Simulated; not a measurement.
The numbers below are computed, except where a source is named.
Question: Mt I, 109 electrons, occupied as [Rn] 5f14 6d7.5 7s1.5 (fractional occupations, a model configuration). Code: a radial shooting solver on a logarithmic mesh with Libxc functionals. Model: Dirac Kohn-Sham, PBE, spin-unpolarised, spherical densities, point nucleus; open shells fill j = l - 1/2 first. Some entries of the table are withheld. Estimate them.

orbital  occ.  eigenvalue (eV)  <r^2> (bohr^2)  <1/r> (bohr^-1)
1s1/2       2        -178934.9       0.0001531            178.2
2s1/2       2        -35874.33        0.002190            47.15
2p1/2       2        -34715.90        0.001438            46.77
2p3/2       4        -25378.45        0.002592            27.82
3s1/2       2        -9524.183         0.01444            16.53
3p1/2       2        -9010.713         0.01274            16.35
3p3/2       4        -6766.007         0.01874            11.29
3d3/2       4        -6035.386         0.01375            11.20
3d5/2       6        -5640.817         0.01528            10.41
4s1/2       2        -2670.602         0.06519            7.020
4p1/2       2        -2431.061         0.06379            6.874
4p3/2       4        -1798.766         0.08825            5.157
4d3/2       4              (1)         0.08423            4.989
4d5/2       6              (2)         0.09126            4.710
4f5/2       6        -879.0094         0.07907            4.491
4f7/2       8        -848.6409         0.08219            4.387
5s1/2       2        -667.6395          0.2556            3.220
5p1/2       2        -564.4481          0.2680            3.093
5p3/2       4        -387.8982          0.3689            2.428
5d3/2       4        -243.4125             (3)            2.220
5d5/2       6        -218.1875             (4)            2.105
6s1/2       2        -110.9822           1.114            1.396
6p1/2       2         -76.1722           1.311            1.271
5f5/2       6         -50.7071          0.6926              (5)
5f7/2       8         -45.8028          0.7295              (6)
6p3/2       4         -42.6998           1.997           0.9810
7s1/2     1.5          -7.8831           8.384           0.4713
6d3/2       4          -6.6064           4.358           0.6813
6d5/2     3.5          -4.4831           5.392           0.6183

Answer: 
(1) 4d3/2 eigenvalue (eV): -1446.547
(2) 4d5/2 eigenvalue (eV): -1342.073
(3) 5d3/2 <r^2> (bohr^2): 0.4234
(4) 5d5/2 <r^2> (bohr^2): 0.4604
(5) 5f5/2 <1/r> (bohr^-1): 1.699
(6) 5f7/2 <1/r> (bohr^-1): 1.654

Cost: the calculation behind this took 0.31 s (wall time) on one thread (processor not recorded).
